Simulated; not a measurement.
A set of 12 reactions (redistribution), with CCSD(T)/CBS values in kJ/mol:

| reaction | ΔE |
| --- | --- |
| `CO[CH2][ZnH]` + `[SiH3]OCS[SiH3]` → `[SiH3]O[CH2][ZnH]` + `COCS[SiH3]` | -9.2 |
| `[NH2][Sc]([O][SiH3])[O][SiH3]` + `B[CH2][GeH2][Cl]` → `[SiH3][O][Sc]([Cl])[O][SiH3]` + `B[CH2][GeH2][NH2]` | -44.1 |
| `CO[CH2][AlH][F]` + `[OH][GeH]([F])[SiH3]` → `CO[CH2][AlH][SiH3]` + `[OH][GeH]([F])[F]` | 125.0 |
| `CS[SiH2][AlH][NH2]` + `C#C[SeH]` → `[NH2][AlH][SiH3]` + `CSC#C[SeH]` | 74.0 |
| `[F][SbH][SbH2]` + `[SiH3]N[SiH3]` → `[SiH3][NH][SbH2]` + `[F][SbH][SiH3]` | 110.8 |
| `CO[SiH](O)[GeH2][OH]` + `[SiH3][SiH2]Cl` → `CO[SiH](O)Cl` + `[OH][GeH2][SiH2][SiH3]` | -33.3 |
| `O[SiH2]O[SiH](Cl)Cl` + `O[SiH](O)[NH][GeH3]` → `O[SiH2]N[SiH](O)O` + `Cl[SiH](Cl)[O][GeH3]` | 16.4 |
| `F[SiH2][AlH2]` + `C[B](Cl)[GeH3]` → `F[SiH]([AlH2])[GeH3]` + `CBCl` | -25.2 |
| `[NH2][Al]([OH])[SiH3]` + `[SiH3][SiH2]Cl` → `[NH2][Al]([OH])[SiH2]Cl` + `[SiH3][SiH3]` | -1.0 |
| `[CH3][Al]([CH3])[OH]` + `CCO[SiH2]C` → `C[CH2][Al]([CH3])[OH]` + `CO[SiH2]C` | 32.4 |
| `O[SiH2][SiH](O)[SiH3]` + `FC#[C][GeH3]` → `O[SiH2][SiH](O)F` + `[SiH3]C#[C][GeH3]` | -329.1 |
| `C=N[SiH2]N1BC1` + `C[SiH2]Cl` → `[SiH3]N1BC1` + `C=N[SiH](C)Cl` | -9.6 |

Isolated molecules relaxed with PBE0-D4/def2-TZVP; ΔE leaves out vibrations. CBS: MP2 limit from def2 TZ/QZ plus the TZ coupled-cluster correction, frozen cores. This one scheme is used for every species. DFT in def2-TZVPP. B3LYP here is the variant with VWN-RPA as its local correlation; programs differ in this. Elements past krypton have def2 core potentials. For Ge, Sb, Sc, Se outer-core shells are correlated without core-valence functions, which leaves a few kJ/mol of doubt a bond. Scalar relativity is left out up to krypton. Each species was taken in one conformer, which may not be the lowest.

Question: Give the mean, mean absolute and largest difference (level minus CCSD(T)/CBS, kJ/mol) for: PBE-D4, r2SCAN-D4, B3LYP-D4, PBE, PBE0, HF/def2-TZVPP, MP2/def2-TZVPP, SCS-MP2/def2-TZVPP, CCSD/def2-TZVPP, HF/def2-QZVPP, MP2/def2-QZVPP, SCS-MP2/def2-QZVPP, HF/CBS(def2), CCSD/CBS(def2). (An estimate is asked.)

Answer: the program gave:
| level | mean | mean absolute | largest |
| --- | --- | --- | --- |
| PBE-D4 | 0.3 | 8.9 | 48.1 |
| r2SCAN-D4 | -1.2 | 5.2 | 19.6 |
| B3LYP-D4 | 0.4 | 4.3 | 17.0 |
| PBE | 0.3 | 8.9 | 46.4 |
| PBE0 | 0.2 | 6.4 | 35.6 |
| HF/def2-TZVPP | -1.4 | 4.2 | -12.6 |
| MP2/def2-TZVPP | -1.8 | 2.6 | -10.2 |
| SCS-MP2/def2-TZVPP | -1.7 | 2.2 | -9.5 |
| CCSD/def2-TZVPP | -0.9 | 1.8 | -7.3 |
| HF/def2-QZVPP | -1.5 | 4.5 | -15.4 |
| MP2/def2-QZVPP | -1.1 | 2.6 | -14.7 |
| SCS-MP2/def2-QZVPP | -1.0 | 2.2 | -14.0 |
| HF/CBS(def2) | -1.5 | 4.6 | -15.8 |
| CCSD/CBS(def2) | 0.4 | 1.0 | -2.7 |

The largest T1 diagnostic in the set is 0.015, for `[F][SbH][SbH2]` (customary mark 0.02).

CCSD(T)/CBS is a level of theory with its own doubt, and the functionals carry their triple-zeta basis error, so these figures describe this set and don't rank the functionals.

Wall-clock times of runs on species here (5 to 15 atoms): PBE-D4/def2-TZVPP single point (47 runs), 0.8 to 20 s each on 2 to 4 threads, plus one NVIDIA H100 GPU for 7 of the runs; r2SCAN-D4/def2-TZVPP single point (47 runs), 1.4 to 59 s each on 2 to 4 threads, plus one NVIDIA H100 GPU for 7 of the runs; B3LYP-D4/def2-TZVPP single point (47 runs), 1.4 to 39 s each on 2 to 4 threads, plus one NVIDIA H100 GPU for 7 of the runs; MP2/def2-QZVPP single point (44 runs), 3.5 to 48 s each on 2 to 4 threads, plus one NVIDIA H100 GPU for 8 of the runs; PBE0-D4/def2-TZVP relaxation (47 runs), 4.7 s to 2.3 min each on 2 to 4 threads, plus one NVIDIA H100 GPU for 8 of the runs; PBE0-D4/def2-TZVP vibrational analysis (34 runs), 20 s to 11 min each on 2 to 4 threads, plus one NVIDIA H100 GPU for 3 of the runs. They ran on various AMD EPYC, Arm Neoverse and Intel Xeon processors (where recorded). Some hosts and some GPUs were shared with other jobs. The program was a development build.
